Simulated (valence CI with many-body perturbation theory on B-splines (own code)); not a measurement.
Bk XXXII: calculated level list

Calculated by configuration interaction combined with many-body perturbation theory (CI+MBPT): six valence electrons over a frozen Dirac-Fock core [Kr] 4d10 4f14, a basis of 9 s, 9 p, 8 d, 6 f, 3 g, 1 h functions for each j, with the one-electron correlation potential Σ1, the two-electron term Σ2, the three-electron term Σ3, Breit, model QED; selected CI, second order for the rest, scaled by the run's own slope (own B-spline code, finite nucleus).

The last digits are not significant, and no measured levels were compared; by estimate large intervals hold to a few tenths of a per cent, small ones and those within an open d or f shell to about a per cent. Among the levels kept, up to 320 cm⁻¹ of a level comes from second order outside the variational space, and about a tenth of that is noise between levels of different J, which matters for small intervals. The list stops below the first excitations out of the core.

Levels 1 to 15 of 15, with energies above the lowest level, (5s^2 5p1/2^2 5p3/2^2) J=2. "Leading %" is the weight of the configuration and term that name the level; weights of strongly mixed levels are sums over their largest components and can fall short. In the jj column 3d3/2^4 stands for four electrons in 3d with j = 3/2. Lifetimes count E1, E2, E3, M1 and M2 decay at the calculated energies, and are blank where another channel may lead or the interval is too uncertain; long ones can be off by a factor of two.

```tsv
No.	Configuration	Term	J	E (cm⁻¹)	Leading %	Lifetime	g	Leading jj
1	5s2.5p4	3P	2	0	68		1.341	5s^2 5p1/2^2 5p3/2^2 (99 %)
2	5s2.5p4	1S	0	48385	64	239 ms		5s^2 5p1/2^2 5p3/2^2 (99 %)
3	5s2.5p4	3P	1	776180	99	100 ns	1.499	5s^2 5p1/2 5p3/2^3 (99 %)
4	5s2.5p4	1D	2	799790	68	171 ns	1.154	5s^2 5p1/2 5p3/2^3 (99 %)
5	5s2.5p3.5d	3D°	2	954250	31	69.3 ps	1.048	5s^2 5p1/2^2 5p3/2 5d3/2 (98 %)
6	5s2.5p3.5d	3P°	0	968720	62	672 ns		5s^2 5p1/2^2 5p3/2 5d3/2 (99 %)
7	5s2.5p3.5d	3D°	1	971940	31	28.5 ps	1.128	5s^2 5p1/2^2 5p3/2 5d3/2 (98 %)
8	5s2.5p3.5d	3F°	3	975080	28	1.12 ns	1.106	5s^2 5p1/2^2 5p3/2 5d3/2 (96 %)
9	5s2.5p3.5d	3F°	4	1102200	50	34.1 μs	1.260	5s^2 5p1/2^2 5p3/2 5d5/2 (99 %)
10	5s2.5p3.5d	3D°	2	1118700	32	6.41 ps	1.255	5s^2 5p1/2^2 5p3/2 5d5/2 (95 %)
11	5s2.5p3.5d	3D°	3	1177200	41	1.67 ps	1.199	5s^2 5p1/2^2 5p3/2 5d5/2 (95 %)
12	5s2.5p3.5d	3D°	1	1196000	35	2.82 ps	1.053	5s^2 5p1/2^2 5p3/2 5d5/2 (97 %)
13	5s.5p5	3P°	2	1421600	91	2.06 ps	1.483	5s 5p1/2^2 5p3/2^3 (91 %)
14	5s.5p5	1P°	1	1486400	53	1.14 ps	1.176	5s 5p1/2^2 5p3/2^3 (89 %)
15	5s2.5p4	3P	0	1595500	63	35.5 ns		5s^2 5p3/2^4 (98 %)
```

The ionisation energy to 5s2.5p3 2P°_3/2 of the next ion comes out as 1027.3 eV (NIST: 1040 ± 50 eV (theoretical)). All 15 levels together are meant to be complete up to 1645600 cm⁻¹.

Run time: the run behind this took 8.7 min on one thread of Intel Xeon at 2.3 GHz. The host was shared with other jobs, which can slow a run.
